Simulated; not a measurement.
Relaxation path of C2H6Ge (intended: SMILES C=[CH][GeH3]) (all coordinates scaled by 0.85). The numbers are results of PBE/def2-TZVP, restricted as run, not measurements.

SMILES: C=[CH][GeH3]
```xyz
9

C      1.2875    -0.1514    -0.2811
C      0.4646     0.0743     0.4635
Ge    -1.1044     0.0755     0.0032
H      1.0897    -0.3390    -1.1625
H      2.1691    -0.1492    -0.0099
H      0.6759     0.2603     1.3418
H     -1.7643    -0.8261     0.7011
H     -1.1954    -0.2110    -1.2798
H     -1.6225     1.2666     0.2236
```
Charge 0, spin multiplicity 1.

Energy above the end point at the optimiser's evaluations (trial steps that it rejected included):

| evaluation | kcal/mol |
|---|---|
| 1 | 170.96 |
| 2 | 32.70 |
| 3 | 2.68 |
| 4 | 0.21 |
| 5 | 0.02 |
| 6 | 0.01 |
| 7 | 0.00 |
| 8 | 0.00 |

Distances along the way (Å):

```tsv
evaluation	C2–Ge3	Ge3–H7	Ge3–H9
1	1.64	1.32	1.32
2	1.74	1.43	1.43
3	1.88	1.52	1.52
5	1.95	1.55	1.55
6	1.95	1.55	1.55
8	1.95	1.55	1.55
```

Outcome: the intended bonds are there; minimum (Cs).
